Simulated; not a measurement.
Results of a calculation; reference values are marked as such.
Excited configurations of Am II: one electron is placed in a higher orbital outside [Rn] 5f7. The ground configuration is [Rn] 5f7 7s1. Level of theory: Dirac Kohn-Sham, BLYP, spin-unpolarised, spherical densities, point nucleus; open shells fill j = l - 1/2 first (a radial shooting solver on a logarithmic mesh with Libxc functionals). Excitation = E - E(ground); binding = E(ion) - E, where the ion is the core of charge +2; n* = 2/sqrt(2 binding) in atomic units, and the quantum defect is n - n*.

outer orbital  excitation (eV)  binding (eV)  quantum defect  eigenvalue (eV)  <r> (bohr)
6d3/2                    2.174         9.791           3.642           -6.278       3.114
6f5/2                    8.555         3.409           2.005           -2.335       8.761
7p1/2                    3.290         8.675           4.495           -6.345       4.542
7d3/2                    7.454         4.511           3.527           -3.340       7.854

The Delta-SCF ionisation energy is 11.965 eV (NIST Atomic Spectra Database: 11.7 eV, semi-empirical). Self-interaction in the functional shifts the binding energies and quantum defects, so they are the method's values and not measured ones. Spin polarisation and multiplet splitting are left out, so open shells lie too high by an amount that depends on their filling.

Beside tabulated values, note that spin-unpolarised runs miss the spin-polarisation part of the exchange energy of open shells.

Timing: 6 timed runs behind this took 0.24 to 0.36 s of wall time each (median 0.27 s), on one thread (processor not recorded).
